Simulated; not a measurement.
Trend from Hf+ to Rn+: ionisation energy by Delta-SCF between NIST ground configurations, and size. Calculated with a radial shooting solver on a logarithmic mesh with Libxc functionals: scalar-relativistic Kohn-Sham, SCAN, spin-polarised, spherical densities, finite nucleus; open shells are filled with parallel spins first (spin-orbit coupling, left out, can overturn this in heavy ions); meta-GGA in the generalised Kohn-Sham scheme; Fermi nuclear charge, rms radius of each element as measured or else 0.836 A^(1/3) + 0.57 fm.

| species | configuration | IE (eV) | NIST (eV) | kind | -e(HOMO) (eV) | outermost | <r> outermost (bohr) | r at 0.001 e/bohr^3 (bohr) |
|---|---|---|---|---|---|---|---|---|
| Hf+ | [Xe] 4f14 5d1 6s2 | 15.192 | 14.61 | theory | 11.104 (5d) | 6s | 3.14 | 4.56 |
| Ta+ | [Xe] 4f14 5d3 6s1 | 16.229 | 16.2 | semi-emp. | 11.455 (5d) | 6s | 2.95 | 4.32 |
| W+ | [Xe] 4f14 5d4 6s1 | 16.935 | 16.4 | semi-emp. | 12.859 (5d) | 6s | 2.88 | 4.26 |
| Re+ | [Xe] 4f14 5d5 6s1 | 17.435 | 16.6 | semi-emp. | 13.790 (6s) | 6s | 2.82 | 4.19 |
| Os+ | [Xe] 4f14 5d6 6s1 | 17.913 | 17 | semi-emp. | 11.986 (5d) | 6s | 2.74 | 4.13 |
| Ir+ | [Xe] 4f14 5d7 6s1 | 18.316 | 17.0 | semi-emp. | 13.841 (5d) | 6s | 2.67 | 4.07 |
| Pt+ | [Xe] 4f14 5d9 | 19.415 | 18.6 | exp. | 13.998 (5d) | 5d | 1.65 | 3.83 |
| Au+ | [Xe] 4f14 5d10 | 21.166 | 20.20 | exp. | 15.481 (5d) | 5d | 1.57 | 3.75 |
| Hg+ | [Xe] 4f14 5d10 6s1 | 19.340 | 18.757 | exp. | 15.535 (6s) | 6s | 2.50 | 3.88 |
| Tl+ | [Hg] | 20.624 | 20.428 | exp. | 16.814 (6s) | 6s | 2.37 | 3.93 |
| Pb+ | [Hg] 6p1 | 13.764 | 15.032 | exp. | 10.363 (6p) | 6p | 2.97 | 4.21 |
| Bi+ | [Hg] 6p2 | 15.986 | 16.703 | exp. | 12.395 (6p) | 6p | 2.75 | 4.31 |
| Po+ | [Hg] 6p3 | 18.223 | 19 | semi-emp. | 14.270 (6p) | 6p | 2.58 | 4.31 |
| At+ | [Hg] 6p4 | 17.576 | 17.88 | semi-emp. | 13.753 (6p) | 6p | 2.48 | 4.30 |
| Rn+ | [Hg] 6p5 | 19.841 | 19.0 | theory | 15.775 (6p) | 6p | 2.35 | 4.25 |

Reference values: NIST Atomic Spectra Database (exp. = measured, semi-emp. = semi-empirical, theory = theoretical value adopted there). Open shells are spherical and high-spin; term and fine-structure splittings are not resolved. Spin-orbit splitting is averaged out at the scalar-relativistic level.

Timing: 30 timed runs behind this took 0.22 to 0.62 s of wall time each (median 0.24 s), on one thread (processor not recorded).
